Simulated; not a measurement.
Consider the substitution at a C–Br bond: `[SiH3]C(Br)Br` + H–F → `FC([SiH3])Br` + HBr.

Gas-phase electronic energies from the program, PBE0-D4/def2-TZVP geometries. CCSD(T)/CBS is the MP2 limit (def2-TZVPP, def2-QZVPP) plus CCSD(T) − MP2 in def2-TZVPP, frozen cores. This one scheme is used for every species. DFT in def2-TZVPP. For Br outer-core shells are correlated without core-valence functions, which leaves a few kJ/mol of doubt a bond. Scalar relativity is left out up to krypton.

`[SiH3]C(Br)Br`:

Cartesian coordinates in Å:
```
Si -0.200 -0.644 0.727
C 0.282 0.459 -0.731
Br 1.224 2.018 -0.072
Br -1.308 0.932 -1.731
H -0.877 -1.853 0.195
H 1.036 -1.027 1.453
H -1.110 0.129 1.602
H 0.952 -0.014 -1.444
```

H–F:

Z-matrix (Å, degrees):
```
F
H 1 0.920
```

`FC([SiH3])Br`:

Cartesian coordinates in Å:
```
F -0.867 -1.716 -0.202
C -0.560 -0.446 -0.600
Si 0.421 0.487 0.739
Br 0.532 -0.522 -2.217
H -1.481 0.047 -0.914
H -0.395 0.518 1.980
H 0.657 1.864 0.246
H 1.694 -0.232 0.968
```

HBr:

Cartesian coordinates in Å:
```
Br 0.064 0.100 -0.700
H -0.064 -0.100 0.700
```

CCSD(T)/CBS gives +42.6 kJ/mol.

(1) Another level gave +22.1 kJ/mol. Which?
A. ωB97X-V/def2-TZVPP
B. CCSD/def2-TZVPP
C. B2PLYP/def2-TZVPP
D. HF/def2-TZVPP

Largest T1 diagnostic among the species: 0.010.

## Answers

(1) A. ωB97X-V 22.1, HF/def2-TZVPP 10.9, B2PLYP 27.5, CCSD/def2-TZVPP 33.5 kJ/mol.

The D4 term adds +10.0 kJ/mol with B3LYP and +5.2 kJ/mol with PBE0; it sums over pairs of atoms, weighted by their polarisabilities, and B3LYP, whose exchange is more repulsive, gets the larger term. In def2-TZVPP, CCSD(T) changes the Hartree–Fock value by +26.0 kJ/mol (the triples alone add +3.4 kJ/mol) and MP2 changes it by +42.4 kJ/mol.

B3LYP here is the variant with VWN-RPA as its local correlation; programs differ in this.

CCSD(T)/CBS has its own doubt, a few kJ/mol and more with outer-core shells, so smaller differences from it don't rank the levels.

Wall times of runs on species here (2 to 8 atoms): PBE0-D4/def2-TZVPP single point (4 runs), 0.15 to 3.9 s each on 2 to 4 threads; PBE0-D4/def2-TZVP vibrational analysis (2 runs), 1.2 to 3.5 s each on 2 threads; CCSD(T)/def2-QZVPP single point (2 runs), 0.75 to 6.5 s each on 2 threads; PBE0-D4/def2-TZVP relaxation (4 runs), 0.76 to 22 s each on 2 to 4 threads; MP2/def2-QZVPP single point (2 runs), 16 to 25 s each on 4 threads; CCSD(T)/def2-TZVPP single point (4 runs), 0.25 s to 3.4 min each on 2 to 4 threads. They ran on AMD EPYC 7R13 or Arm Neoverse V1 (where recorded). Some hosts were shared with other jobs. The program was a development build.
